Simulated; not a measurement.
Reactions of `[F][SbH][SbH2]`.

Computed with an electronic-structure code on PBE0-D4/def2-TZVP structures; ΔE is electronic, products minus reactants. CBS: MP2 limit from def2 TZ/QZ plus the TZ coupled-cluster correction, frozen cores. This one scheme is used for every species. Elements past krypton have def2 core potentials. For Sb, Se outer-core shells are correlated without core-valence functions, which leaves a few kJ/mol of doubt a bond. Scalar relativity is left out up to krypton. Each species was taken in one conformer, which may not be the lowest.

Task: Order these by ΔE at CCSD(T)/CBS, lowest first. (Estimate.)
A. `[F][SbH][SbH2]` + `[SiH3]N[SiH3]` → `[SiH3][NH][SbH2]` + `[F][SbH][SiH3]`
B. `[F][SbH][SbH2]` + dimethyl ether → `C[O][SbH][F]` + `[CH3][SbH2]`
C. `[F][SbH][SbH2]` + `N[CH]([AlH2])[SiH3]` → `N[CH]([SiH3])[SbH2]` + `[F][SbH][AlH2]`
D. `[F][SbH][SbH2]` + `CO[SiH](N)O` → `N[SiH](O)[SbH2]` + `C[O][SbH][F]`
E. `[F][SbH][SbH2]` + `[SiH3]OP` → `[F][SbH][SiH3]` + `P[O][SbH2]`
F. `[F][SbH][SbH2]` + `C=COC` → `C=C[O][SbH][F]` + `[CH3][SbH2]`
G. `[F][SbH][SbH2]` + `SC[SiH2][SeH]` → `[F][SbH][SeH]` + `SC[SiH2][SbH2]`

Result: B (-26.2 kJ/mol), F (-17.2 kJ/mol), G (+15.7 kJ/mol), C (+44.7 kJ/mol), A (+110.8 kJ/mol), D (+122.3 kJ/mol), E (+134.9 kJ/mol).

Largest T1 diagnostic: 0.015, for `C=C[O][SbH][F]`.

Wall-clock times of runs on species here (5 to 12 atoms): PBE0-D4/def2-TZVP relaxation (19 runs), 6 to 98 s each; PBE0-D4/def2-TZVP vibrational analysis (16 runs), 36 s to 3.1 min each. They ran on 2 to 4 threads of various AMD EPYC, Arm Neoverse and Intel Xeon processors (where recorded). Some hosts were shared with other jobs. The program was a development build.
